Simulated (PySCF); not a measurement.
# C5H8GaN: core ionisation energies

Ga(py)H3, C₅H₈GaN.
Structure used (PBE0-D3(BJ)/def2-SVP), in Å, numbered top down from 1:
```
atom  x, y, z in Å
Ga1   -0.0079    0.0012   -2.6663
N2     0.0100   -0.0263   -0.5388
C3     1.0270    0.5218    0.1320
C4     1.0574    0.5610    1.5210
C5    -0.0066    0.0079    2.2286
C6    -1.0616   -0.5648    1.5222
C7    -1.0130   -0.5620    0.1331
H8     1.8363    0.9329   -0.4771
H9     1.9061    1.0170    2.0334
H10   -0.0127    0.0209    3.3209
H11   -1.9142   -1.0121    2.0356
H12   -1.8080   -1.0031   -0.4745
H13    1.5583    0.0389   -2.9034
H14   -0.8105    1.3445   -2.9145
H15   -0.7933   -1.3539   -2.9081
```

Computed with delta-SCF UKS SCAN, pcX-2 on the ionised atom, pcseg-1 elsewhere, spin-free X2C in PySCF 2.14.0. Binding energies are ΔSCF values: E(core-ionised, relaxed orbitals) − E(ground state) at a fixed geometry, referred to the vacuum level.

Task: List the computed XPS lines with their assignment.

Result: 
```
atom(s)   bonded to  level  binding energy (eV)  above the level's lowest (eV)  count
  C4/C6   2 C and H   C 1s               291.44                           0.00      2
     C5   2 C and H   C 1s               291.58                          +0.14      1
  C3/C7  N, C and H   C 1s               292.10                          +0.66      2
     N2  2 C and Ga   N 1s               406.05                           0.00      1
```

Lowest listed C 1s: C4/C6, bonded to 2 C and H. Highest, 0.66 eV above it: C3/C7, bonded to N, C and H. The widest gap between neighbouring values is 0.52 eV, between 291.58 and 292.10 eV.

Task: What is the longest wavelength that can ionise N 1s of N2 (atom 2) vertically?

Result: λ = hc/E = 12398.42 eV Å / 406.05 eV = 30.534 Å.

Task: Which effective nuclear charge Zeff reproduces each element's mean 1s value in the hydrogen-like formula E = 13.606 eV × Zeff²?

Result: C (Z = 6): mean 291.7 eV, Zeff = 4.63, Z − Zeff = 1.37; N (Z = 7): mean 406.1 eV, Zeff = 5.46, Z − Zeff = 1.54. Means run over the listed sites, weighted by atom count.

Topologically equivalent atoms share the value of their first member; where this conformer doesn't relate them by symmetry, their own values could differ. The unrestricted hole states depart most from a pure doublet (⟨S²⟩ = 0.75; over 0.85 named) for C 1s of C5 (0.85), which makes this value less certain. No level of gallium is listed. The structure is a single PBE0-D3(BJ)/def2-SVP conformer in the gas phase; no vibrational or solvent corrections.

On one thread of an Intel Xeon at 2.50 GHz, no GPU (shared host), this took 2.8 min of wall time and 0.69 GiB of memory at its peak.
